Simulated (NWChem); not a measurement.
System: Al2H2O2F4; SMILES of its parts [OH][Al]([F])[F].[OH][Al]([F])[F]

```xyz
10

Al     0.0000     1.4024     0.0000
Al     0.0000    -1.4024     0.0000
O     -0.1187     0.0000     1.2031
H     -0.5801     0.0000     2.0576
F      1.4329     2.2596     0.0640
F     -1.4329     2.2596    -0.0640
O      0.1187     0.0000    -1.2031
H      0.5801     0.0000    -2.0576
F      1.4329    -2.2596     0.0640
F     -1.4329    -2.2596    -0.0640
```
Atoms are numbered in this order, from 1.

Results from NWChem. Pople sets run with spherical d functions. Structure relaxed at the PBE-D3(BJ)/def2-SVP level. Total energies compare along this basis series because the functional is fixed.

```
level             basis functions  energy (Ha)  highest occupied level (eV)  orbital gap (eV)
----------------  ---------------  -----------  ---------------------------  ----------------
B3LYP/STO-3G                   50   -1022.4503                        -3.31              8.71
B3LYP/3-21G                    84   -1030.7724                        -9.59              8.67
B3LYP/6-31G*                  124   -1036.3708                       -10.16              9.05
B3LYP/6-31+G*                 156   -1036.4240                       -10.75              9.02
B3LYP/6-311G**                172   -1036.6077                       -10.50              9.14
B3LYP/6-311++G**              206   -1036.6325                       -10.83              8.98
```
